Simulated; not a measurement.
Reactions of C3H10AlN, SMILES `C[CH](C)[AlH][NH2]`.

Program: an electronic-structure code. Geometries: PBE0-D4/def2-TZVP. ΔE: electronic, gas phase. CBS: MP2 limit from def2 TZ/QZ plus the TZ coupled-cluster correction, frozen cores. This one scheme is used for every species. Functionals use def2-TZVPP. For Ga outer-core shells are correlated without core-valence functions, which leaves a few kJ/mol of doubt a bond. Scalar relativity is left out up to krypton. Each species was taken in one conformer, which may not be the lowest.

```csv
reaction,CCSD(T)/CBS(def2) (kJ/mol)
`C[CH](C)[AlH][NH2]` + `[SiH3]N[SiH3]` → `[NH2][AlH][N]([SiH3])[SiH3]` + propane,-130
`C[CH](C)[AlH][NH2]` + `BCl` → `CC(C)BCl` + `[NH2][AlH2]`,-28
`C[CH](C)[AlH][NH2]` → `CC[N](C)[AlH2]`,86
`C[CH](C)[AlH][NH2]` + CH₃OH → `COC(C)C` + `[NH2][AlH2]`,32
`C[CH](C)[AlH][NH2]` + `N=CC(N)=O` → `N=[CH][AlH][NH2]` + `CC(C)C(N)=O`,1
`C[CH](C)[AlH][NH2]` + `C1CC1` → `[NH2][AlH][CH]1CC1` + propane,-26
`C[CH](C)[AlH][NH2]` + `C=NBF` → `C=N[BH][AlH][NH2]` + `CC(C)F`,?
`C[CH](C)[AlH][NH2]` + `BSBC` → `B[S][AlH][NH2]` + `CBC(C)C`,?
`C[CH](C)[AlH][NH2]` + `O[SiH2][SiH3]` → `[NH2][AlH][O][SiH2][SiH3]` + propane,-190
`C[CH](C)[AlH][NH2]` + `C=C[CH2][GaH2]` → `[NH2][AlH][GaH2]` + `C=CCC(C)C`,?
```

Q: Fill in the missing values. (Best estimate.)

A: The calculation gave: `C[CH](C)[AlH][NH2]` + `C=NBF` → `C=N[BH][AlH][NH2]` + `CC(C)F`: +163.3 kJ/mol; `C[CH](C)[AlH][NH2]` + `BSBC` → `B[S][AlH][NH2]` + `CBC(C)C`: -50.8 kJ/mol; `C[CH](C)[AlH][NH2]` + `C=C[CH2][GaH2]` → `[NH2][AlH][GaH2]` + `C=CCC(C)C`: -7.1 kJ/mol.

Largest T1 diagnostic: 0.017, for `C=N[BH][AlH][NH2]`.

Wall-clock times of runs on species here (4 to 18 atoms): PBE0-D4/def2-TZVPP single point (26 runs), 0.55 to 16 s each on 2 to 4 threads, plus one NVIDIA H100 GPU for 3 of the runs; PBE0-D4/def2-TZVP vibrational analysis (22 runs), 3.1 s to 4.8 min each on 2 to 4 threads, plus one NVIDIA H100 GPU for 3 of the runs. They ran on various AMD EPYC, Arm Neoverse and Intel Xeon processors (where recorded). Some hosts and some GPUs were shared with other jobs. The program was a development build.
